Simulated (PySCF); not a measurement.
SMILES C[N](C)[Ge][SiH3] (B3LYP/def2-SVP optimised geometry):

```
14

Ge    -1.097     0.344     0.000
N     -0.405     0.977    -1.596
C     -0.754     2.334    -1.998
C      0.465     0.334    -2.565
H      0.149     2.965    -2.107
H     -1.277     2.341    -2.974
H     -1.413     2.803    -1.252
H     -0.018     0.281    -3.560
H      1.407     0.903    -2.694
H      0.727    -0.687    -2.261
Si    -0.088    -1.957     0.000
H     -0.523    -2.673     1.242
H      1.413    -1.957     0.000
H     -0.519    -2.803    -1.163
```

Computed with B3LYP/def2-TZVP (PySCF).

Question: What are the frontier orbital energies and the dipole moment?

Answer: HOMO-2 -8.62 eV, HOMO-1 -6.87 eV, HOMO -5.85 eV, LUMO -2.23 eV, LUMO+1 0.06 eV; dipole moment 2.28 D.

On the same geometry PBE/def2-TZVP (PySCF) gives HOMO-2 -7.60 eV, HOMO-1 -5.95 eV, HOMO -5.07 eV, LUMO -2.77 eV, LUMO+1 -0.55 eV; dipole moment 2.48 D.

Meta-Löwdin charges at B3LYP/def2-TZVP: Ge1 0.17, N2 -0.28, C3 -0.22, C4 -0.22, H5 0.10, H6 0.10, H7 0.12, H8 0.10, H9 0.10, H10 0.12, Si11 0.17, H12 -0.09, H13 -0.09, H14 -0.09.
